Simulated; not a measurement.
Two isomers of C2H4OSe: A = `CC(=O)[SeH]`, B = `C1OC[Se]1`.

Computed with an electronic-structure code on PBE0-D4/def2-TZVP structures; ΔE is electronic, products minus reactants. CCSD(T)/CBS adds triple-zeta CCSD(T) − MP2 to the extrapolated MP2 energy (def2 sets, frozen cores). DFT in def2-TZVPP. B3LYP here is the variant with VWN-RPA as its local correlation; programs differ in this. For Se outer-core shells are correlated without core-valence functions, which leaves a few kJ/mol of doubt a bond. Scalar relativity is left out up to krypton. Each species was taken in one conformer, which may not be the lowest.

Task: Which isomer does CCSD(T)/CBS put lower? Give the gap. (Estimate.)

Result: the program gave: A, by 132.4 kJ/mol.

Task: Give E(B) − E(A) in kJ/mol with B2PLYP, CCSD(T)/def2-SVP, B3LYP-D4, r2SCAN-D4, PBE-D4, BLYP-D4, HF/def2-TZVPP. (Best estimate.)

Result: the program gave: B2PLYP 145.5, CCSD(T)/def2-SVP 156.2, B3LYP-D4 149.1, r2SCAN-D4 153.1, PBE-D4 146.3, BLYP-D4 160.1, HF/def2-TZVPP 142.6. None reverses the order clearly.

Task: Does the order hold for the free energy at 298.15 K (harmonic terms from PBE0-D4)? (An estimate is asked.)

Result: Computed: Yes: G(B) − G(A) = +147.2 kJ/mol, for one conformer each. Modes under 60 cm⁻¹, often nearly free rotors, make the harmonic entropy too high.

Largest T1 diagnostic: 0.014.

From PBE to PBE0 (25 % exact exchange), in def2-TZVPP and without D4, E(B) − E(A) moves by −12.6 kJ/mol. At CCSD(T), def2-SVP lies +23.7 kJ/mol from the extrapolated value and def2-TZVPP +0.4 kJ/mol.

Wall times of runs on species here (8 atoms): BLYP-D4/def2-TZVPP single point (2 runs), 2.5 to 2.7 s each; CCSD(T)/def2-SVP single point (2 runs), 3.7 to 7 s each; r2SCAN-D4/def2-TZVPP single point (2 runs), 6 to 7 s each; PBE0-D4/def2-TZVP vibrational analysis (2 runs), 85 s to 2.4 min each. They ran on 2 threads of Arm Neoverse V1 or Arm Neoverse V2. The hosts were shared, so the times are rough. The program was a development build.
